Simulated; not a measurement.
[Fe(1,2-C2B9H11)2]2- (C4H22B18Fe²⁻). Total charge -2; singlet. Geometry r2SCAN-D4/def2-SVP.

Cartesian coordinates in Å:
```
B 1.5221 -1.4175 0.2421
B 3.6466 0.1569 1.4471
B 3.2150 -0.8432 0.0400
B 3.1897 0.9155 -0.0829
B 2.2185 0.2076 2.5197
B 2.5620 1.5673 1.4304
B 0.9021 -0.7823 1.7864
B 0.8692 0.9916 1.6313
B 2.6254 -1.2947 1.6532
B -0.8668 -0.9874 -1.6321
B -3.6466 -0.1619 -1.4459
B -2.5570 -1.5686 -1.4290
B -3.1859 -0.9181 0.0844
B -2.6309 1.2932 -1.6539
B -3.2172 0.8405 -0.0399
B -0.9056 0.7863 -1.7877
B -1.5262 1.4200 -0.2435
B -2.2194 -0.2083 -2.5196
C 1.5264 1.3216 0.0960
C 1.8966 -0.0438 -0.6916
C -1.8958 0.0460 0.6914
C -1.5220 -1.3191 -0.0957
Fe 0.0002 0.0027 -0.0006
H 1.2844 2.2039 -0.5005
H 1.3160 -2.4894 -0.2806
H 4.7913 0.2418 1.8380
H 3.9923 -1.4475 -0.6626
H 3.8592 1.5470 -0.8635
H 2.3481 0.3372 3.7202
H 1.8874 -0.0205 -1.7835
H 2.8694 2.6985 1.7288
H 0.1812 -1.4141 2.5427
H 0.1553 1.7940 2.1893
H 3.0580 -2.2844 2.2082
H -1.8858 0.0233 1.7833
H -0.1507 -1.7877 -2.1903
H -4.7914 -0.2504 -1.8360
H -2.8604 -2.7011 -1.7263
H -3.8525 -1.5515 0.8659
H -3.0678 2.2809 -2.2093
H -1.2768 -2.2004 0.5011
H -3.9961 1.4425 0.6629
H -0.1880 1.4198 -2.5457
H -1.3236 2.4929 0.2787
H -2.3497 -0.3390 -3.7200
```

Single mean-field runs in def2-SVP, def2-TZVP are fitted with def2-universal-jkfit. A multiply charged anion in the gas phase is held together partly by the finite basis. The restricted singlet is unstable towards broken spin symmetry in Hartree–Fock (as tested in another run); at PBE-D4/def2-TZVP, r2SCAN-D4/def2-TZVP, PBE0-D4/def2-SVP, PBE0-D4/def2-TZVP and others this wasn't settled. At PBE-D4/def2-TZVP, r2SCAN-D4/def2-TZVP, PBE0-D4/def2-SVP, PBE0-D4/def2-TZVP the highest occupied level of the charge -2 singlet lies above zero (up to 2.03 eV). The electron is either unbound and held by the finite basis, or the level is raised by self-interaction error. Another isomer (singlet) lies 1.17 eV lower at PBE0-D4/def2-TZVP; other spin states weren't run for this one.

Q: Estimate the orbital energies around the gap (eV) with PBE-D4/def2-TZVP, r2SCAN-D4/def2-TZVP, PBE0-D4/def2-SVP, PBE0-D4/def2-TZVP, BHLYP-D4/def2-TZVP.

A: 
```tsv
orbital	PBE-D4/def2-TZVP	r2SCAN-D4/def2-TZVP	PBE0-D4/def2-SVP	PBE0-D4/def2-TZVP	BHLYP-D4/def2-TZVP
HOMO−9	-0.87	-1.11	-1.93	-2.02	-3.03
HOMO−8	-0.85	-1.00	-1.80	-1.89	-2.95
HOMO−7	-0.60	-0.78	-1.50	-1.59	-2.68
HOMO−6	-0.43	-0.64	-1.41	-1.51	-2.52
HOMO−5	-0.40	-0.61	-1.40	-1.50	-2.32
HOMO−4	0.00	-0.16	-0.84	-0.94	-2.30
HOMO−3	0.29	0.13	-0.55	-0.67	-1.73
HOMO−2	1.72	1.39	-0.26	-0.34	-1.50
HOMO−1	2.00	1.90	0.56	0.47	-1.25
HOMO	2.03	1.92	0.77	0.67	-0.72
LUMO	4.31	4.54	5.68	5.57	6.20
LUMO+1	4.33	4.59	5.81	5.67	6.58
LUMO+2	5.06	5.62	6.29	5.70	7.04
LUMO+3	5.44	6.12	7.44	6.07	7.09
LUMO+4	5.99	6.52	7.58	6.59	7.15
LUMO+5	5.99	6.69	7.79	6.61	7.22
```

Wall times with 45 atoms in the input: PBE0-D4/def2-SVP single point, 3.6 s; PBE0-D4/def2-TZVP single point, 6 s; PBE-D4/def2-TZVP single point, 7.5 s; r2SCAN-D4/def2-TZVP single point, 8 s; BHLYP-D4/def2-TZVP single point, 9 s. They ran on one NVIDIA H100 GPU, with 2 threads of AMD EPYC 7R13. Launch command: `dft run in.yaml --threads 2 --pin off --events-out ev --progress --plain --max-ram 22528MiB --backend cuda --devices 0, --max-vram 18GiB`. The times give a sense of scale, and aren't a controlled comparison. The hosts and some GPUs were shared, so the times are rough. The program was a development build.
